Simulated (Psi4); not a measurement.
HN$_{2}$, charge +1, singlet, geometry from GFN2-xTB.

Psi4 was given this input:
```
memory 2 GB

molecule mol {
1 1
N    -0.000000   -0.000000   -0.435395
N     0.000000    0.000000    0.644830
H    -0.000000   -0.000000   -1.466046
}

set {
  basis def2-tzvp
  reference rhf
  scf_type pk
  puream true
  d_convergence 1e-8
}

energy('scf')
print_variables()
```

Question: Estimate the nuclear repulsion energy that HF/def2-TZVP in Psi4 returns for this input.

Answer: 29.3529 Eh

Question: Estimate the total energy that HF/def2-TZVP returns for this input.

Answer: -109.1830 Eh

Question: What is the computed number of basis functions (HF/def2-TZVP)?

Answer: 68
